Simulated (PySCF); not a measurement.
**Finite-field polarisability of Cu⁻ (copper, charge -1)**

[Ar] 3d10 4s2, closed-shell 1S. Calculation: PySCF 2.14, in def2-TZVPPD; the non-relativistic Hamiltonian (point nucleus). Frozen: [Ar]. Energy changes in a uniform field (μhartree):

```json
{"axis": "x", "F (au)": "0.001", "HF": "-95.175", "MP2": "-60.462", "CCSD": "-70.559", "CCSD(T)": "-65.359"}
{"axis": "x", "F (au)": "0.002", "HF": "-380.396", "MP2": "-241.850", "CCSD": "-282.100", "CCSD(T)": "-261.351"}
```

Q: Derive α along x at CCSD(T) from the two fields.

A: With ΔE = −αF²/2 − γF⁴/24, α = −(16 ΔE(F) − ΔE(2F))/(6F²) = 130.7 bohr³.

Q: And the mean polarisability at each level?

A: HF 190.4, MP2 120.9, CCSD 141.1, CCSD(T) 130.7 bohr³.

The polarisability of an anion needs two sets of diffuse s and p functions; this basis lacks them, so these values show the method and not the converged property.
